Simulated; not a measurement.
Bk XXXII, 66 electrons, occupied as [Kr] 4d10 4f14 5s2 5p4 (the NIST ground configuration). Method: Dirac Kohn-Sham, exchange-only PBE, spin-unpolarised, spherical densities, finite nucleus; open shells fill j = l - 1/2 first; Fermi nuclear charge, rms radius 5.82 fm (estimated from 0.836 A^(1/3) + 0.57 fm); computed with a radial shooting solver on a logarithmic mesh with Libxc functionals.

Normalised radial functions P(r) = r R(r) (large component), r in bohr:

```
   r/bohr * 4f5/2 (the largest magnitude, 1.88, reaches the edge; | marks zero)
 0.001133 *
 0.001475 *
 0.001905 *
 0.002481 *
  0.00323 *
 0.004173 *
 0.005434 *
 0.007075 *
  0.00914 *
   0.0119 *
   0.0155 *
  0.02002 *
  0.02607 *
  0.03394 |*
  0.04384 | *
  0.05709 |    *
  0.07434 |         *
  0.09603 |                 *
    0.125 |                            *
   0.1628 |                                         *
   0.2103 |                                                   *
   0.2739 |                                                      *
   0.3566 |                                              *
   0.4606 |                               *
   0.5998 |               *
    0.781 |    *
    1.009 |*
    1.314 *
    1.711 *
```

4f5/2: eigenvalue -1359.0 eV, 0 radial nodes, <r> = 0.310 bohr, 90 % of the charge inside 0.474 bohr.

The run behind this took 0.13 s of wall time on one thread (processor not recorded).
